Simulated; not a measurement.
Input:

Input:
```yaml
crystal:
  periodic: [false, false, false]
  atoms:
    - {symbol: Zr, position_ang: [-0.00160146, 0.33476045, 0.07585723]}
    - {symbol: O, position_ang: [1.02124892, -0.58141894, -1.00690186]}
    - {symbol: O, position_ang: [-1.01324159, -1.09238329, 0.62761572]}
basis:
  gaussian:
    orbitals: def2-TZVP
hamiltonian:
  xc: {name: PBE0}
total_charge: 1
magnetization: {spin_polarized: true, initial_magnetization: 1}
```

Question: Predict the final energy.

Answer: -197.11100 Eh (PBE0/def2-TZVP). The basis has 102 functions.

The spin state was set by rule; other spins were not relaxed.
